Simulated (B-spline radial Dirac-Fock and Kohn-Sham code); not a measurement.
Binding energies of Hs⁸⁹⁺

System: the Hs⁸⁹⁺ ion, 1s2 2s2 2p6 3s2 3p6 3d1 (predicted ground configuration); nuclear rms radius 5.9666 fm (A = 269).

Level of theory: Dirac-Fock energy differences between relaxed states, corrected for Breit and QED terms; a radial B-spline solver. Correlation and solid-state effects are left out. Energies are counted from the vacuum level.

All terms are in eV, carry their sign (relaxation lowers the binding energy) and add up to the binding energy; ⟨r⟩ is the mean radius of the orbital in the initial state.

```tsv
subshell	−ε (Koopmans)	relaxation	Breit	self-energy	vacuum polarisation	binding energy	⟨r⟩ (bohr)
K (1s)	183131.3	-52.41	-857.17	-685.63	223.76	181759.9	0.011
L1 (2s)	43439.7	-12.21	-115.84	-129.40	42.13	43224.4	0.043
L2 (2p1/2)	42470.5	-17.16	-189.96	-25.47	9.28	42247.2	0.034
L3 (2p3/2)	33509.1	-10.58	-81.46	-12.67	-0.95	33403.4	0.046
M1 (3s)	16848.9	-1.60	-28.65	-33.31	11.16	?	0.109
M2 (3p1/2)	16446.9	-2.18	-46.44	-7.92	2.85	16393.2	0.101
M3 (3p3/2)	14042.8	-1.31	-19.90	-4.56	-0.26	14016.8	0.120
M4,5 (3d)	13340.9	-1.69	-12.44	0.35	-0.28	13326.9	0.107
```

Question: Which binding energy belongs in the row of M1 (3s)?

Answer: 16796.5 eV, the sum of the terms in that row (to rounding).

For the deepest level, K (1s), the Breit terms make up -0.472 % of the binding energy, QED -0.254 % and orbital relaxation -0.029 %.

Spin-orbit splittings: 2p 8843.8 eV, 3p 2376.4 eV.

Going to the tabulated ground configuration of the next ion removes an electron from M4,5 (3d), computed at 13326.9 eV. NIST lists 13600 ± 300 eV as the ionisation energy of this species (theoretical), +273.15 eV from the computed value, within the stated uncertainty.
